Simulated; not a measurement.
Effect of the nuclear size on the mendelevium ion Md+, [Rn] 5f13 7s1. Method: Dirac Kohn-Sham, relativistic LDA (MacDonald-Vosko exchange, VWN5 correlation), spin-unpolarised, spherical densities, finite nucleus; open shells are shared between the two j in proportion to 2j + 1; Fermi nuclear charge, rms radius 5.89 fm; computed with a radial shooting solver on a logarithmic mesh with Libxc functionals. The rms radius is varied about that value; shifts are against it.

rms radius (fm)  total energy shift (eV)  density at nucleus (e/bohr^3)  1s1/2 shift (meV)  2s1/2 shift (meV)  5p1/2 shift (meV)  6s1/2 shift (meV)  6p1/2 shift (meV)  7s1/2 shift (meV)  7p1/2 (empty) shift (meV)
4.9258                              -265                      1.478e+07             -98800             -18400              -33.4              -65.9              -3.28              -5.49                      0.850
5.6446                             -69.2                      1.342e+07             -25800              -4800              -8.75              -17.2             -0.862              -1.43                      0.222
5.8921                                 0                      1.302e+07              0.000              0.000              0.000              0.000              0.000              0.000                      0.000
6.1808                              81.8                      1.258e+07              30500               5680               10.4               20.3               1.02               1.69                     -0.261
7.1353                               360                      1.136e+07             134000              25000               45.9               89.3               4.54               7.45                      -1.15

Slopes of the eigenvalues against <r^2> in GHz/fm^2, as finite differences over the two radii next to the reference (eigenvalue slopes, not the field-shift constants of lines): 1s1/2 2150000, 2s1/2 400000, 5p1/2 729, 6s1/2 1430, 6p1/2 71.9, 7s1/2 119, 7p1/2 (empty) -18.4.

Time and hardware: 5 timed runs behind this took 0.3 s of wall time each, on one thread of Arm Neoverse N1. The hosts were shared with other jobs.
